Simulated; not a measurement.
Results of a calculation; reference values are marked as such.
Q: Ionisation ladder of bohrium, from Bh IV to Bh XVI. Each ion is in the ground configuration listed by NIST, and IE = E(next ion) - E(this ion). Level of theory: Dirac Kohn-Sham, PBE, spin-unpolarised, spherical densities, point nucleus; open shells are shared between the two j in proportion to 2j + 1 (a radial shooting solver on a logarithmic mesh with Libxc functionals).

species  configuration  IE, Delta-SCF (eV)  -e(HOMO) (eV)   HOMO
Bh IV    [Rn] 5f14 6d4                   ?         29.946  6d5/2
Bh V     [Rn] 5f14 6d3              48.095         41.167  6d5/2
Bh VI    [Rn] 5f14 6d2              60.493         53.137  6d5/2
Bh VII   [Rn] 5f14 6d1              73.492         65.751  6d5/2
Bh VIII      [Rn] 5f14              133.18         119.95  5f7/2
Bh IX        [Rn] 5f13                   ?         139.03  6p3/2
Bh X         [Rn] 5f12              181.03         158.27  6p3/2
Bh XI        [Rn] 5f11              206.19         178.11  6p3/2
Bh XII       [Rn] 5f10                   ?         198.51  6p3/2
Bh XIII       [Rn] 5f9              258.80         219.46  6p3/2
Bh XIV        [Rn] 5f8                   ?         240.92  6p3/2
Bh XV         [Rn] 5f7              314.22         262.89  6p3/2
Bh XVI        [Rn] 5f6              342.93         285.34  6p3/2

Estimate the withheld Delta-SCF values.

A: Bh IV: 36.392 eV (NIST 37.3); Bh IX: 156.67 eV (NIST 148); Bh XII: 232.13 eV (NIST 228); Bh XIV: 286.17 eV (NIST 281).

Beside tabulated values, note that spin-unpolarised runs miss the spin-polarisation part of the exchange energy of open shells.

Cost: 14 timed runs behind this needed 0.23 to 3.8 s of wall time each (median 0.24 s), on one thread (processor not recorded).
